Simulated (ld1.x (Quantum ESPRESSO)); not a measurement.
Pseudopotential generation for He: ultrasoft, PBE, scalar-relativistic.

ld1.x (Quantum ESPRESSO) 7.5 input, shortened:

```
&input
   title='He', zed=2., rel=1, dft='PBE', iswitch=3,
   config='1s1.5 2p-2'
 /
 &inputp
   pseudotype=3, tm=.true., lloc=-1, rcloc=0.40,
   nlcc=.false.,
   which_augfun='PSQ', rmatch_augfun=0.40
 /
3
1S  1  0   1.50   0.00  0.45  0.50  0.0
1S  1  0   0.00  -1.50  0.45  0.50  0.0
2P  2  1  -2.00  -0.10  0.40  0.45  0.0
 &test
   configts(1)='1s1.5'
 /
```

Does the generator finish with these settings?

Yes, a potential is produced and its reference levels are reproduced.

Tests: 1s2; 1s1. Which has the largest error in its energy relative to the reference configuration, and how large is it?

1s2, with +0.7 meV (all-electron minus pseudo) on -10.55 eV.

The ghost test of this file was not conclusive.

Run time: the run behind this needed 0.33 s of wall time on one thread (processor not recorded).
